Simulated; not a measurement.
Reaction 4 R1 + R2 → 4 P1 + P2, each structure at its B3LYP-D3(BJ)/def2-SVP stationary point, reached from a drawn start (curvature not checked).
P1: CH4 (SMILES C), charge 0, multiplicity 1.
R1: H2 (SMILES [H][H]), charge 0, multiplicity 1.
P2: SiH4 (SMILES [SiH4]), charge 0, multiplicity 1.
R2, C4H12Si (SMILES C[Si](C)(C)C) (charge 0, multiplicity 1):
```xyz
17

Si     0.0000     0.0000     0.0000
C     -0.6202    -0.7430     1.6226
C      0.2238     1.8646     0.2061
C     -1.2588    -0.3358    -1.3682
C      1.6552    -0.7858    -0.4604
H     -1.5871    -0.3030     1.9182
H     -0.7608    -1.8330     1.5335
H      0.0950    -0.5628     2.4422
H      0.5859     2.3278    -0.7267
H     -0.7276     2.3525     0.4757
H      0.9545     2.0928     0.9997
H     -2.2374     0.1116    -1.1276
H     -1.4111    -1.4183    -1.5123
H     -0.9240     0.0869    -2.3300
H      1.5565    -1.8766    -0.5879
H      2.4123    -0.6065     0.3209
H      2.0437    -0.3714    -1.4055
```

P less R. No zero-point or thermal terms.

Frozen-core correlation throughout. CBS: X⁻³ extrapolation of the correlation energy, Hartree–Fock from the larger set.

Codes used: unnamed code (Gaussian basis) for Hartree–Fock, density functionals and correlated methods. Each number belongs to the level named beside it.

Question: Predict the reaction energy from MP2/CBS(cc-pV(T+d)Z, cc-pV(Q+d)Z) + ΔCCSD(T)/cc-pV(T+d)Z.

Answer: -1.06 eV

Question: Estimate the reaction energy that PBE0/def2-TZVPP returns for this input.

Answer: -1.31 eV

Question: Give the reaction energy at the level MP2/cc-pV(D+d)Z.

Answer: -1.30 eV

The program is a first-principles code.
